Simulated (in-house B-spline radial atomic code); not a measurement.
Whole-atom quantities along the 82-electron series, configuration [Xe] 4f14 5d10 6s2 6p2. Computed with an all-electron radial atomic-structure program (B-spline basis): non-relativistic Hartree-Fock, average of the configuration, point nuclei.

This level leaves out relativity, spin-orbit splitting included, which matters for heavy ions.

| ion | Z | E/Z² (Eh) | Σ<r²> (bohr²) | n(0)/Z³ (bohr⁻³) | Lamb diamagnetic shielding (ppm) | repulsion over attraction |
| --- | --- | --- | --- | --- | --- | --- |
| Pb | 82 | -2.9036 | 79.862 | 0.71855 | 10059.7 | 0.15975 |
| Bi+ | 83 | -2.917 | 65.173 | 0.7189 | 10220.7 | 0.15904 |
| Po2+ | 84 | -2.9302 | 56.38 | 0.71924 | 10380.9 | 0.15825 |
| At3+ | 85 | -2.9432 | 50.142 | 0.71958 | 10540.6 | 0.15741 |
| Rn4+ | 86 | -2.9561 | 45.343 | 0.71991 | 10700.1 | 0.15653 |
| Fr5+ | 87 | -2.9688 | 41.471 | 0.72024 | 10859.2 | 0.15562 |
| Ra6+ | 88 | ? | ? | ? | ? | ? |
| Ac7+ | 89 | ? | ? | ? | ? | ? |
| Th8+ | 90 | -3.0057 | 33.123 | 0.72119 | 11335.4 | 0.15279 |
| Pa9+ | 91 | -3.0176 | 31.037 | 0.7215 | 11493.8 | 0.15182 |
| U10+ | 92 | -3.0294 | 29.188 | 0.7218 | 11652.1 | 0.15085 |
| Np11+ | 93 | ? | ? | ? | ? | ? |
| Pu12+ | 94 | -3.0525 | 26.045 | 0.7224 | 11968.3 | 0.14889 |
| Am13+ | 95 | -3.0638 | 24.695 | 0.72269 | 12126.3 | 0.1479 |

Q: Fill in the row of Ra6+.

A: E/Z² (Eh): -2.9812; Σ<r²> (bohr²): 38.247; n(0)/Z³ (bohr⁻³): 0.72056; Lamb diamagnetic shielding (ppm): 11018.1; repulsion over attraction: 0.1547.

Q: Fill in the row of Ac7+.

A: E/Z² (Eh): -2.9936; Σ<r²> (bohr²): 35.501; n(0)/Z³ (bohr⁻³): 0.72088; Lamb diamagnetic shielding (ppm): 11176.8; repulsion over attraction: 0.15375.

Q: Fill in the row of Np11+.

A: E/Z² (Eh): -3.041; Σ<r²> (bohr²): 27.534; n(0)/Z³ (bohr⁻³): 0.7221; Lamb diamagnetic shielding (ppm): 11810.2; repulsion over attraction: 0.14987.

Q: With what power of Z does the column «Σ<r²> (bohr²)» change over this range?

A: A fit of the logarithm of its size against log Z from Z = 82 to 95 has slope -7.45. Unscreened non-relativistic hydrogenic orbitals would give -2.

Time and hardware: 14 timed runs behind this needed 0.09 to 0.19 s of wall time each (median 0.14 s), on one thread (processor not recorded).
